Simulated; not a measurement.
Geometry optimisation, DFT PBE, scalar-relativistic, plane waves, PAW.

input.yaml

```yaml
crystal:
  lattice:
    - [11.518769, 0.0, 0.0]
    - [5.759385, 9.975547, 0.0]
    - [0.0, 0.0, 20.128765]
  atoms:
    - { symbol: H, position: [0.1111111, 0.1111111, 0.0496801] }
    - { symbol: H, position: [0.4444444, 0.1111111, 0.0496801] }
    - { symbol: H, position: [0.7777778, 0.1111111, 0.0496801] }
    - { symbol: H, position: [0.1111111, 0.4444444, 0.0496801] }
    - { symbol: H, position: [0.4444444, 0.4444444, 0.0496801] }
    - { symbol: H, position: [0.7777778, 0.4444444, 0.0496801] }
    - { symbol: H, position: [0.1111111, 0.7777778, 0.0496801] }
    - { symbol: H, position: [0.4444444, 0.7777778, 0.0496801] }
    - { symbol: H, position: [0.7777778, 0.7777778, 0.0496801] }
    - { symbol: Si, position: [0.1111111, 0.1111111, 0.1242004] }
    - { symbol: Si, position: [0.4444444, 0.1111111, 0.1242004] }
    - { symbol: Si, position: [0.7777778, 0.1111111, 0.1242004] }
    - { symbol: Si, position: [0.1111111, 0.4444444, 0.1242004] }
    - { symbol: Si, position: [0.4444444, 0.4444444, 0.1242004] }
    - { symbol: Si, position: [0.7777778, 0.4444444, 0.1242004] }
    - { symbol: Si, position: [0.1111111, 0.7777778, 0.1242004] }
    - { symbol: Si, position: [0.4444444, 0.7777778, 0.1242004] }
    - { symbol: Si, position: [0.7777778, 0.7777778, 0.1242004] }
    - { symbol: Si, position: [-0.1111111, 0.2222222, 0.1631373] }
    - { symbol: Si, position: [0.2222222, 0.2222222, 0.1631373] }
    - { symbol: Si, position: [0.5555556, 0.2222222, 0.1631373] }
    - { symbol: Si, position: [-0.1111111, 0.5555556, 0.1631373] }
    - { symbol: Si, position: [0.2222222, 0.5555556, 0.1631373] }
    - { symbol: Si, position: [0.5555556, 0.5555556, 0.1631373] }
    - { symbol: Si, position: [-0.1111111, 0.8888889, 0.1631373] }
    - { symbol: Si, position: [0.2222222, 0.8888889, 0.1631373] }
    - { symbol: Si, position: [0.5555556, 0.8888889, 0.1631373] }
    - { symbol: Si, position: [-0.1111111, 0.2222222, 0.2799482] }
    - { symbol: Si, position: [0.2222222, 0.2222222, 0.2799482] }
    - { symbol: Si, position: [0.5555556, 0.2222222, 0.2799482] }
    - { symbol: Si, position: [-0.1111111, 0.5555556, 0.2799482] }
    - { symbol: Si, position: [0.2222222, 0.5555556, 0.2799482] }
    - { symbol: Si, position: [0.5555556, 0.5555556, 0.2799482] }
    - { symbol: Si, position: [-0.1111111, 0.8888889, 0.2799482] }
    - { symbol: Si, position: [0.2222222, 0.8888889, 0.2799482] }
    - { symbol: Si, position: [0.5555556, 0.8888889, 0.2799482] }
    - { symbol: Si, position: [0.0, 0.0, 0.3188852] }
    - { symbol: Si, position: [0.3333333, 0.0, 0.3188852] }
    - { symbol: Si, position: [0.6666667, 0.0, 0.3188852] }
    - { symbol: Si, position: [0.0, 0.3333333, 0.3188852] }
    - { symbol: Si, position: [0.3333333, 0.3333333, 0.3188852] }
    - { symbol: Si, position: [0.6666667, 0.3333333, 0.3188852] }
    - { symbol: Si, position: [0.0, 0.6666667, 0.3188852] }
    - { symbol: Si, position: [0.3333333, 0.6666667, 0.3188852] }
    - { symbol: Si, position: [0.6666667, 0.6666667, 0.3188852] }
    - { symbol: F, position: [0.3333333, 0.0, 0.4038382] }
    - { symbol: F, position: [0.6666667, 0.0, 0.4038382] }
    - { symbol: F, position: [0.0, 0.3333333, 0.4038382] }
    - { symbol: F, position: [0.3333333, 0.3333333, 0.4038382] }
    - { symbol: F, position: [0.6666667, 0.3333333, 0.4038382] }
    - { symbol: F, position: [0.0, 0.6666667, 0.4038382] }
    - { symbol: F, position: [0.3333333, 0.6666667, 0.4038382] }
    - { symbol: F, position: [0.6666667, 0.6666667, 0.4038382] }
    - { symbol: H, position: [0.8287575, 0.3385344, 0.3884374] }
basis:
  ecutwfc: 420.0
kpoints:
  mp_grid: { grid: [1, 1, 1] }
hamiltonian:
  xc: pbe
  pseudopotentials: { kind: paw, paw: { folder: soft_1 } }
scf:
  occupations: { method: gaussian, width: 0.05 }
  lower_state_search: "off"
relax:
  f_tol: 0.03
  max_steps: 60
  adjacent_minimum: "off"
  constraints:
    - { sites: [0, 1, 2, 3, 4, 5, 6, 7, 8, 9, 10, 11, 12, 13, 14, 15, 16, 17] }
output:
  write_density: true
  write_potential: true
  elf: true
  volumetric_format: npy
```

Run as:

```bash
$ dft run input.yaml --threads 4 --pin off --max-ram 10240MiB --backend cpu --events-out ev --progress --plain --runs-dir out
```

Problem. Where does it end, and by what steps?

Solution. It converged. Limits of this set-up: coarse k mesh, thin slab, slab without dipole correction, open-shell adsorbate without spin, a typed lattice constant that wasn't relaxed here. After 15 steps the energy has fallen by 2.466 eV; H54 moved furthest, 1.69 Å.

```csv
step,energy less start (eV),largest force component (eV/Å),accepted
0,0.0000,2.019,yes
1,-0.7790,1.409,yes
2,-1.4200,1.291,yes
3,-1.7640,0.801,yes
4,-1.9655,0.394,yes
5,-2.1131,0.463,yes
6,-2.2437,0.402,yes
7,-2.3575,0.195,yes
8,-2.4096,0.152,yes
9,-2.4427,0.130,yes
10,-2.4540,0.124,yes
11,-2.4598,0.091,yes
12,-2.4615,0.069,yes
13,-2.4637,0.050,yes
14,-2.4651,0.037,yes
15,-2.4663,0.028,yes
```

```xyz
54
Lattice="11.5188 0.0000 0.0000 5.7594 9.9755 0.0000 0.0000 0.0000 20.1288" Properties=species:S:1:pos:R:3
H 1.920 1.108 1.000
H 5.759 1.108 1.000
H 9.599 1.108 1.000
H 3.840 4.434 1.000
H 7.679 4.434 1.000
H 11.519 4.434 1.000
H 5.759 7.759 1.000
H 9.599 7.759 1.000
H 13.439 7.759 1.000
Si 1.920 1.108 2.500
Si 5.759 1.108 2.500
Si 9.599 1.108 2.500
Si 3.840 4.434 2.500
Si 7.679 4.434 2.500
Si 11.519 4.434 2.500
Si 5.759 7.759 2.500
Si 9.599 7.759 2.500
Si 13.439 7.759 2.500
Si -0.002 2.217 3.250
Si 3.844 2.215 3.254
Si 7.680 2.216 3.256
Si 1.915 5.543 3.259
Si 5.760 5.539 3.251
Si 9.603 5.546 3.251
Si 3.830 8.863 3.225
Si 7.686 8.866 3.244
Si 11.520 8.868 3.264
Si 0.029 2.221 5.600
Si 3.865 2.206 5.612
Si 7.714 2.219 5.608
Si 1.882 5.514 5.627
Si 5.742 5.516 5.606
Si 9.584 5.574 5.618
Si 3.792 8.799 5.567
Si 7.766 8.808 5.597
Si 11.554 8.868 5.628
Si 0.021 -0.052 5.558
Si 3.883 0.002 6.375
Si 7.706 0.014 6.369
Si 1.928 3.307 6.371
Si 5.785 3.297 6.363
Si 9.670 3.369 6.370
Si 3.820 6.607 6.364
Si 7.649 6.624 6.371
Si 11.507 6.646 6.389
F 3.831 0.005 8.001
F 7.752 0.013 7.995
F 1.921 3.272 7.996
F 5.785 3.308 7.990
F 9.621 3.287 7.989
F 3.847 6.663 7.989
F 7.639 6.660 7.996
F 11.507 6.648 8.015
H 11.315 3.998 6.258
```

Whether the end is a true minimum wasn't checked by a vibrational analysis.

Run time: 100 s on 4 threads of Arm Neoverse V2 (shared host), peak memory 1.6 GiB.
